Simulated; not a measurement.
```yaml
crystal:
  periodic: [false, false, false]
  atoms:
    - {symbol: Cu, position_ang: [0.307002, -0.798374, 0.374400]}
    - {symbol: N, position_ang: [0.340659, -0.866617, 2.333516]}
    - {symbol: H, position_ang: [-0.599686, -0.798810, 2.752060]}
    - {symbol: H, position_ang: [0.903164, -0.108826, 2.749907]}
    - {symbol: H, position_ang: [0.747898, -1.751949, 2.671885]}
    - {symbol: Se, position_ang: [0.302063, -0.807128, -1.868896]}
    - {symbol: C, position_ang: [-0.400720, 1.023738, -2.189757]}
    - {symbol: H, position_ang: [-1.414591, 1.148590, -1.764886]}
    - {symbol: H, position_ang: [-0.458881, 1.164190, -3.286641]}
    - {symbol: H, position_ang: [0.273103, 1.795186, -1.771590]}
basis:
  gaussian: {orbitals: 6-31G}
total_charge: 1
magnetization: {spin_polarized: true, initial_magnetization: 1}
hamiltonian: {xc: {name: wB97}}
accuracy: high
scf: {lower_state_search: off}
output: {forces: true}
```

```sh
$ dft run in.yaml --threads 4 --pin off --events-out ev --progress --plain --max-ram 3916MiB
```

Shortened log:

```
Functional definition: wB97
  name "wB97"
  cite "Chai & Head-Gordon, J. Chem. Phys. 128, 084106 (2008) doi:10.1063/1.2834918"
  cite "Becke, J. Chem. Phys. 107, 8554 (1997) doi:10.1063/1.475007"
  parameter omega = 0.4/bohr
  parameter cx1 = 1.13116
  parameter cx2 = -2.74915
  parameter cx3 = 12.0900
  parameter cx4 = -5.71642
  parameter css1 = -2.55352
  parameter css2 = 11.8926
  parameter css3 = -26.9452
  parameter css4 = 17.0927
  parameter cos1 = 3.99051
  parameter cos2 = -17.0066
  parameter cos3 = 1.07292
  parameter cos4 = 8.88211
  # The coefficients of nought are those of the uniform gas.
  exchange = spin_sum(e_x_unif_sr(omega)*poly(b97_u_x, 1, cx1, cx2, cx3, cx4)) + exact_x_lr(omega)
  correlation = spin_sum(e_c_pw_same_spin*poly(b97_u_same, 1, css1, css2, css3, css4))
      + integral(e_c_pw_opposite_spin*poly(b97_u_opposite, 1, cos1, cos2, cos3, cos4))
these checks for a lower state are left out or cut short: stability, starts, cluster_reference, orbital_swaps, neighbouring_geometries, increment
1870 factors; integrals over basis functions are off by at most 6.8e-9 eV
563 factors; integrals over basis functions are off by at most 2.5e-9 eV
mean field evaluation 1: about -112582.1808 eV, gradient 7.7e1 eV
mean field evaluation 2: about -111724.0359 eV, gradient 3.4e2 eV
mean field evaluation 4: about -112595.8838 eV, gradient 2.2e1 eV
mean field evaluation 8: about -112597.9161 eV, gradient 1.7e0 eV
mean field evaluation 16: about -112597.9378 eV, gradient 2.6e-3 eV
mean field evaluation 32: about -112597.9378 eV, gradient 6.8e-7 eV
mean field -112597.93780314 eV, -4137.8978926419 hartree, gradient 8.5e-8 eV, S^2 0.758537; 0 other end points of the search recorded, 0 dependent functions left out
the calculation of the forces begins
reference -112597.93780198 eV, -4137.8978925994 hartree; 41, 40 occupied and 47, 48 virtual orbitals, 1870 factors
Total energy: -112597.93780198 eV, -4137.8978925994 hartree
Atom 0 at     0.307002    -0.798374     0.374400 Å, force     0.036504    -0.107827     0.319957 eV/Å
Atom 1 at     0.340659    -0.866617     2.333516 Å, force     0.037507    -0.051467    -0.039177 eV/Å
Atom 2 at    -0.599686    -0.798810     2.752060 Å, force     0.300315     0.003030    -0.284387 eV/Å
Atom 3 at     0.903164    -0.108826     2.749907 Å, force    -0.203559    -0.226964    -0.280280 eV/Å
Atom 4 at     0.747898    -1.751949     2.671885 Å, force    -0.139230     0.294003    -0.236081 eV/Å
Atom 5 at     0.302063    -0.807128    -1.868896 Å, force    -0.185167     0.491375     0.642147 eV/Å
Atom 6 at    -0.400720     1.023738    -2.189757 Å, force    -0.105011     0.268652    -0.505158 eV/Å
Atom 7 at    -1.414591     1.148590    -1.764886 Å, force     0.456037    -0.167529    -0.098378 eV/Å
Atom 8 at    -0.458881     1.164190    -3.286641 Å, force     0.030525    -0.073633     0.576825 eV/Å
Atom 9 at     0.273103     1.795186    -1.771590 Å, force    -0.227923    -0.429639    -0.095468 eV/Å
Dipole moment:    -0.074226     0.209340     1.484851 e Å
Checks for a lower state left out: stability, starts, cluster_reference, orbital_swaps, neighbouring_geometries, increment
```

It took 24 s on 4 threads of Arm Neoverse V1 on a shared host.

The 6-31G sets use Cartesian d functions.

The dipole of an ion depends on the origin.
